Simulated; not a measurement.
Reactions of CH₃Cl₃Zr (`[CH3][Zr]([Cl])([Cl])[Cl]`).

Isolated molecules relaxed with PBE0-D4/def2-TZVP; ΔE leaves out vibrations. CCSD(T)/CBS is the MP2 limit (def2-TZVPP, def2-QZVPP) plus CCSD(T) − MP2 in def2-TZVPP, frozen cores. This one scheme is used for every species. Functionals use def2-TZVPP. def2 core potentials past Kr. For Br, Se, Zr outer-core shells are correlated without core-valence functions, which leaves a few kJ/mol of doubt a bond. Scalar relativity is left out up to krypton. One conformer a species, not always the lowest.

```
                                                                             reaction  CCSD(T)/CBS(def2) (kJ/mol)
                 `[CH3][Zr]([Cl])([Cl])[Cl]` + H₂O → `[OH][Zr]([Cl])([Cl])[Cl]` + CH₄                           ?
`[CH3][Zr]([Cl])([Cl])[Cl]` + `CC(F)=[Se]` → `[F][Zr]([Cl])([Cl])[Cl]` + `CC(C)=[Se]`                        -236
                 `[CH3][Zr]([Cl])([Cl])[Cl]` + H₂S → `[SH][Zr]([Cl])([Cl])[Cl]` + CH₄                        -134
                `[CH3][Zr]([Cl])([Cl])[Cl]` + NH₃ → `[NH2][Zr]([Cl])([Cl])[Cl]` + CH₄                        -112
              `[CH3][Zr]([Cl])([Cl])[Cl]` + CH₃OH → `C[O][Zr]([CH3])([Cl])[Cl]` + HCl                           ?
                 `[CH3][Zr]([Cl])([Cl])[Cl]` + HCl → `[Cl][Zr]([Cl])([Cl])[Cl]` + CH₄                        -200
             `[CH3][Zr]([Cl])([Cl])[Cl]` + CH₃NH₂ → `C[NH][Zr]([Cl])([Cl])[Cl]` + CH₄                        -126
                 `[CH3][Zr]([Cl])([Cl])[Cl]` + HBr → `[Cl][Zr]([Cl])([Cl])[Br]` + CH₄                        -203
```

(1) Fill in the missing values. (Estimate.)

Largest T1 diagnostic: 0.016, for `[SH][Zr]([Cl])([Cl])[Cl]`.

Results:

(1) The program gave: `[CH3][Zr]([Cl])([Cl])[Cl]` + H₂O → `[OH][Zr]([Cl])([Cl])[Cl]` + CH₄: -177.8 kJ/mol; `[CH3][Zr]([Cl])([Cl])[Cl]` + CH₃OH → `C[O][Zr]([CH3])([Cl])[Cl]` + HCl: +7.9 kJ/mol.

Wall-clock times of runs on species here (2 to 12 atoms): PBE0-D4/def2-TZVPP single point (19 runs), 0.2 to 17 s each on 2 to 4 threads, plus one NVIDIA H100 GPU for one of the runs; PBE0-D4/def2-TZVP vibrational analysis (18 runs), 0.8 s to 5.7 min each on 2 to 4 threads, plus one NVIDIA H100 GPU for 2 of the runs. They ran on various AMD EPYC, Arm Neoverse and Intel Xeon processors (where recorded). Some hosts and some GPUs were shared with other jobs. The program was a development build.
